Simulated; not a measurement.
Ionisation ladder of curium, from Cm LXXXIX to Cm XCVI. Each ion is in the ground configuration listed by NIST, and IE = E(next ion) - E(this ion), with E = 0 for the bare nucleus. Calculated with a radial shooting solver on a logarithmic mesh with Libxc functionals: Dirac Kohn-Sham, PBE, spin-unpolarised, spherical densities, finite nucleus; open shells fill j = l - 1/2 first; Fermi nuclear charge, rms radius 5.8153 fm.

species    configuration  E (hartree)  IE, Delta-SCF (eV)  -e(HOMO) (eV)   HOMO  <r> HOMO (bohr)  IE, NIST (eV)    kind  error (eV)
Cm LXXXIX   [He] 2s2 2p4  -18035.2887               28712          28486  2p3/2           0.0518          28700  theory       +12.4
Cm XC       [He] 2s2 2p3  -16980.1274               29166          28939  2p3/2           0.0515          29100  theory       +65.8
Cm XCI      [He] 2s2 2p2  -15908.3032               34762          34477  2p1/2           0.0412          34600  theory      +162.4
Cm XCII     [He] 2s2 2p1  -14630.8093               35333          35048  2p1/2           0.0409          35200  theory      +133.4
Cm XCIII        [He] 2s2  -13332.3302               36150          35929  2s1/2           0.0510          36000  theory      +149.6
Cm XCIV         [He] 2s1  -12003.8571               36581          36368  2s1/2           0.0509          36493  theory       +87.9
Cm XCV              [He]  -10659.5323              144171         143250  1s1/2           0.0127         143311  theory      +860.2
Cm XCVI              1s1   -5361.3384              145889         145078  1s1/2           0.0127         145740  theory      +149.4

Reference values: NIST Atomic Spectra Database (exp. = measured, semi-emp. = semi-empirical, theory = theoretical value adopted there). Errors are taken from the NIST values before rounding. The ionisation energy per charge of the ion left behind rises most, in proportion, at Cm XCV ([He]), from 389.16 to 1517.6 eV. Spin polarisation and multiplet splitting are left out, so open shells lie too high by an amount that depends on their filling.

Beside tabulated values, note that spin-unpolarised runs miss the spin-polarisation part of the exchange energy of open shells.

Timing: 8 timed runs behind this needed 0.01 to 0.03 s of wall time each (median 0.03 s), on one thread (processor not recorded).
